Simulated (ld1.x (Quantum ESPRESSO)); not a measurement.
U: TM pseudisation with BLYP, scalar-relativistic reference atom.

```json
{
 "Element": "uranium (U)",
 "Generator": "ld1.x (Quantum ESPRESSO) 7.5",
 "Type": "norm-conserving Troullier–Martins (Kleinman–Bylander form)",
 "Functional": "BLYP",
 "Relativity": "scalar-relativistic",
 "Frozen core": "[Rn]",
 "Valence charge": "6",
 "Reference configuration": "5f2 6d2 7s2 7p0",
 "Partial waves": "7s (bound): rc 2.70 bohr; 7p (bound, empty): rc 2.15 bohr; 6d (bound): rc 2.50 bohr; 5f (bound): rc 0.40 bohr",
 "Local potential": "all-electron potential smoothed inside 0.55 bohr (lloc = -1)",
 "Core correction": "Bessel-smoothed model core, default radius (core density twice the valence density)"
}
```

All-electron outer shells of the reference configuration (BLYP, scalar-relativistic, ld1.x):

| shell | level (eV) | outermost node (bohr) | outermost maximum (bohr) |
| --- | --- | --- | --- |
| 6s | -50.46 | 0.78 | 1.34 |
| 6p | -25.09 | 0.88 | 1.59 |
| 5f | -6.11 | 0.44 | 1.04 |
| 7s | -4.44 | 1.73 | 3.37 |
| 6d | -2.92 | 1.07 | 2.32 |
| 7p | -1.12 | 2.17 | 4.85 |

**Question.** Does this generation succeed?

**Answer.** No. ld1.x (Quantum ESPRESSO) 7.5 stopped with "run_pseudo: Errors in PS-KS equation": the pseudo-atom solver did not find the valence states with the expected number of nodes, which is the usual sign of a ghost state. The 7p radius of 2.15 bohr lies inside the outermost node of the all-electron wave at 2.17 bohr; The 5f radius of 0.40 bohr lies inside the outermost node of the all-electron wave at 0.44 bohr. Before that it printed "Warning: n=4, l=3 expected 0 nodes, found 1".

Time and hardware: the calculation behind this lasted 0.91 s of wall time on one thread (processor not recorded).
